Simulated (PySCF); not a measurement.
Screening by computed properties: pick the candidate that meets the target.

Species are written as SMILES; each is one conformer at its optimised geometry, gas phase, non-relativistic unless stated; the electronic structure was computed with PySCF and density fitting.

The conformers computed, where there is a choice (atom-mapped SMILES and torsion angles):
- `[CH3:1][c:2]1[n:3][n:4][n:5][cH:6][c:7]1[C:8]([F:9])([F:10])[F:11]`: C6–C7–C8–F9 120°
- `[CH3:1][CH2:2][CH2:3][N:4]([CH3:5])[SiH2:6][SH:7]`: C1–C2–C3–N4 174°, C2–C3–N4–C5 75°, C3–N4–Si6–S7 -29°, H–S7–Si6–N4 -172°
- `[cH:1]1[cH:2][n:3]([CH:4]2[CH2:5][CH2:6]2)[cH:7][n:8]1`: C2–N3–C4–C5 -55°
- `[CH3:1][SiH2:2]/[CH:3]=[C:4](\[SiH3:5])[C:6]([F:7])([F:8])[F:9]`: C1–Si2–C3–C4 87°, C3–C4–C6–F7 -5°
- `[CH3:1][CH2:2][c:3]1[cH:4][c+:5]1[CH2:6][CH3:7]`: C1–C2–C3–C4 5°, C4–C5–C6–C7 -179°
- `[F:1][C:2]([F:3])([F:4])[SiH2:5][SiH2:6][CH:7]1[CH2:8][CH2:9]1`: F1–C2–Si5–Si6 59°, C2–Si5–Si6–C7 180°, Si5–Si6–C7–C8 -86°
- `[CH3:1][O:2][C:3](=[O:4])[O:5][C@H:6]([SiH3:7])[SiH2:8][CH3:9]`: C1–O2–C3–O4 -1°, O2–C3–O5–C6 -178°, C3–O5–C6–Si7 -99°, O5–C6–Si8–C9 63°
- `[CH3:1][NH:2][c:3]1[cH:4][cH:5][n:6][cH:7][cH:8]1`: C1–N2–C3–C4 -168°

Problem. Wanted: smallest rotational constant above 0.77 GHz (GFN2-xTB) and HOMO energy below -8.4 eV (PBE0/pcSseg-1), at GFN2-xTB geometries. Which candidate meets both?
A. `n1ncc(C(F)(F)F)c(C)n1`
B. `FC(F)(F)[SiH2][SiH2]C1CC1`
C. `[SiH3]/C(C(F)(F)F)=C\[SiH2]C`
D. `CCCN(C)[SiH2]S`
E. `c1cn(C2CC2)cn1`
F. `CCc1c[c+]1CC`

Solution. F. Computed values:
```
                     species  smallest rotational constant  HOMO energy
   FC(F)(F)[SiH2][SiH2]C1CC1                     0.449 GHz     -8.29 eV
[SiH3]/C(C(F)(F)F)=C\[SiH2]C                     0.566 GHz     -8.45 eV
       n1ncc(C(F)(F)F)c(C)n1                     0.718 GHz     -7.52 eV
              CCCN(C)[SiH2]S                     0.818 GHz     -6.45 eV
                CCc1c[c+]1CC                     1.160 GHz    -14.19 eV
              c1cn(C2CC2)cn1                     1.309 GHz     -6.56 eV
```

Problem. Wanted: HOMO–LUMO gap above 7.3 eV (PBE0/pcSseg-1) and dipole moment above 2.4 D (PBE0/pcSseg-1), at GFN2-xTB geometries. Which candidate meets both?
A. `FC(F)(F)[SiH2][SiH2]C1CC1`
B. `c1nccc(NC)c1`
C. `[SiH2](N(C)CCC)S`
D. `n1ncc(c(n1)C)C(F)(F)F`
E. `c1cn(C2CC2)cn1`
F. `COC(=O)O[C@H]([SiH3])[SiH2]C`

Solution. A. Computed values:
```csv
species,HOMO–LUMO gap,dipole moment
n1ncc(c(n1)C)C(F)(F)F,4.96 eV,3.02 D
c1nccc(NC)c1,6.17 eV,4.49 D
[SiH2](N(C)CCC)S,6.97 eV,1.76 D
c1cn(C2CC2)cn1,7.10 eV,4.25 D
FC(F)(F)[SiH2][SiH2]C1CC1,7.60 eV,3.70 D
COC(=O)O[C@H]([SiH3])[SiH2]C,8.53 eV,0.81 D
```

Run times: 8 timed runs behind this (PBE0/pcSseg-1 NMR shielding; inputs of 15 to 21 atoms) needed 18 s to 2.5 min of wall time each (median 55 s), on one thread of various Arm Neoverse and Intel Xeon processors (where recorded). Some hosts were shared with other jobs, which can slow a run.
